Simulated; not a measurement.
Consider the substitution at a C–Sn bond: `F[CH2][SnH3]` + `OBF` → `FBOCF` + `[SnH4]`.

Computed with an electronic-structure code on PBE0-D4/def2-TZVP structures; ΔE is electronic, products minus reactants. CBS: MP2 limit from def2 TZ/QZ plus the TZ coupled-cluster correction, frozen cores. This one scheme is used for every species. DFT in def2-TZVPP. B3LYP here is the variant with VWN-RPA as its local correlation; programs differ in this. def2 core potentials past Kr. For Sn outer-core shells are correlated without core-valence functions, which leaves a few kJ/mol of doubt a bond. Each species was taken in one conformer, which may not be the lowest.

```json
{"level": "LDA (SPW92)", "ΔE (kcal/mol)": "1.6", "difference from CCSD(T)/CBS": "-4.2"}
{"level": "PBE-D4", "ΔE (kcal/mol)": "4.6", "difference from CCSD(T)/CBS": "-1.2"}
{"level": "BLYP-D4", "ΔE (kcal/mol)": "4.8", "difference from CCSD(T)/CBS": "-1.0"}
{"level": "B97M-V", "ΔE (kcal/mol)": "1.4", "difference from CCSD(T)/CBS": "-4.4"}
{"level": "PBE0-D4", "ΔE (kcal/mol)": "3.6", "difference from CCSD(T)/CBS": "-2.2"}
{"level": "B3LYP-D4", "ΔE (kcal/mol)": "3.9", "difference from CCSD(T)/CBS": "-1.9"}
{"level": "CAM-B3LYP-D4", "ΔE (kcal/mol)": "2.4", "difference from CCSD(T)/CBS": "-3.4"}
{"level": "ωB97X-V", "ΔE (kcal/mol)": "2.7", "difference from CCSD(T)/CBS": "-3.1"}
{"level": "ωB97M-V", "ΔE (kcal/mol)": "3.5", "difference from CCSD(T)/CBS": "-2.3"}
{"level": "B2PLYP", "ΔE (kcal/mol)": "3.9", "difference from CCSD(T)/CBS": "-1.9"}
{"level": "PBE0", "ΔE (kcal/mol)": "3.5", "difference from CCSD(T)/CBS": "-2.3"}
{"level": "B3LYP", "ΔE (kcal/mol)": "3.6", "difference from CCSD(T)/CBS": "-2.2"}
{"level": "MP2/def2-TZVPP", "ΔE (kcal/mol)": "5.1", "difference from CCSD(T)/CBS": "-0.7"}
{"level": "SCS-MP2/def2-TZVPP", "ΔE (kcal/mol)": "4.1", "difference from CCSD(T)/CBS": "-1.7"}
{"level": "HF/def2-QZVPP", "ΔE (kcal/mol)": "-0.4", "difference from CCSD(T)/CBS": "-6.2"}
{"level": "SCS-MP2/def2-QZVPP", "ΔE (kcal/mol)": "5.3", "difference from CCSD(T)/CBS": "-0.5"}
{"level": "CCSD(T)/CBS", "ΔE (kcal/mol)": "5.8", "difference from CCSD(T)/CBS": "0"}
```

Largest T1 diagnostic among the species: 0.013.

From BLYP to BHLYP (50 % exact exchange), in def2-TZVPP and without D4, ΔE moves by −2.6 kcal/mol. At CCSD(T), def2-SVP lies −6.4 kcal/mol from the extrapolated value and def2-TZVPP −2.1 kcal/mol. In def2-TZVPP, CCSD(T) changes the Hartree–Fock value by +4.1 kcal/mol (the triples alone add +0.3 kcal/mol) and MP2 changes it by +5.5 kcal/mol.

CCSD(T)/CBS has its own doubt, a few kJ/mol and more with outer-core shells, so smaller differences from it don't rank the levels.

Wall times of runs on species here (5 to 8 atoms): BLYP-D4/def2-TZVPP single point (4 runs), 0.5 to 3.4 s each; CCSD(T)/def2-SVP single point (4 runs), 0.6 to 7.5 s each; B3LYP-D4/def2-TZVPP single point (4 runs), 0.8 to 6 s each; wB97M-V/def2-TZVPP single point (4 runs), 3.3 to 18 s each; MP2/def2-QZVPP single point (2 runs), 11 to 30 s each; PBE0-D4/def2-TZVP vibrational analysis (4 runs), 22 s to 2.9 min each. They ran on 2 threads of various AMD EPYC, Arm Neoverse and Intel Xeon processors (where recorded). Some hosts were shared with other jobs. The program was a development build.
